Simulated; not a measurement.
The numbers below are computed, except where a source is named.
All-electron atom: Am in [Rn] 5f5 7s1 7p3 (not the ground configuration). Level of theory: Dirac Kohn-Sham, PBE, spin-unpolarised, spherical densities, finite nucleus; open shells fill j = l - 1/2 first; Fermi nuclear charge, rms radius 5.9048 fm (a radial shooting solver on a logarithmic mesh with Libxc functionals).

Unscreened Slater integrals over Kohn-Sham orbitals (hartree). Large and small components are both included. Empty in this configuration: 5f7/2.

\begin{tabular}{lr}
integral & value \\ \hline
F0(7p3/2,7p3/2) & 0.18499 \\
F2(7p3/2,7p3/2) & 0.10123 \\
F0(7p3/2,7p1/2) & 0.19752 \\
G2(7p3/2,7p1/2) & 0.10201 \\
F0(7p3/2,7s1/2) & 0.21148 \\
G1(7p3/2,7s1/2) & 0.10848 \\
F0(7p3/2,5f5/2) & 0.23946 \\
F2(7p3/2,5f5/2) & 0.036839 \\
G2(7p3/2,5f5/2) & 0.0089373 \\
G4(7p3/2,5f5/2) & 0.0080631 \\
F0(7p3/2,5f7/2) & 0.23913 \\
F2(7p3/2,5f7/2) & 0.037825 \\
G2(7p3/2,5f7/2) & 0.0092246 \\
G4(7p3/2,5f7/2) & 0.0083231 \\
F0(7p1/2,7p1/2) & 0.21423 \\
F0(7p1/2,7s1/2) & 0.23403 \\
G1(7p1/2,7s1/2) & 0.15134 \\
F0(7p1/2,5f5/2) & 0.27478 \\
G2(7p1/2,5f5/2) & 0.012211 \\
F0(7p1/2,5f7/2) & 0.27433 \\
G4(7p1/2,5f7/2) & 0.011458 \\
F0(7s1/2,7s1/2) & 0.26306 \\
F0(7s1/2,5f5/2) & 0.33224 \\
G3(7s1/2,5f5/2) & 0.019209 \\
F0(7s1/2,5f7/2) & 0.33150 \\
G3(7s1/2,5f7/2) & 0.020147 \\
F0(5f5/2,5f5/2) & 0.76080 \\
F2(5f5/2,5f5/2) & 0.37907 \\
F4(5f5/2,5f5/2) & 0.24752 \\
F0(5f5/2,5f7/2) & 0.75175 \\
F2(5f5/2,5f7/2) & 0.37417 \\
F4(5f5/2,5f7/2) & 0.24415 \\
G2(5f5/2,5f7/2) & 0.37370 \\
G4(5f5/2,5f7/2) & 0.24390 \\
G6(5f5/2,5f7/2) & 0.17897 \\
F0(5f7/2,5f7/2) & 0.74301 \\
F2(5f7/2,5f7/2) & 0.36967 \\
F4(5f7/2,5f7/2) & 0.24111 \\
F6(5f7/2,5f7/2) & 0.17687 \\
\end{tabular}

Run time: the calculation behind this needed 0.24 s of wall time on one thread of Intel Xeon Platinum 8488C. The host was shared with other jobs.
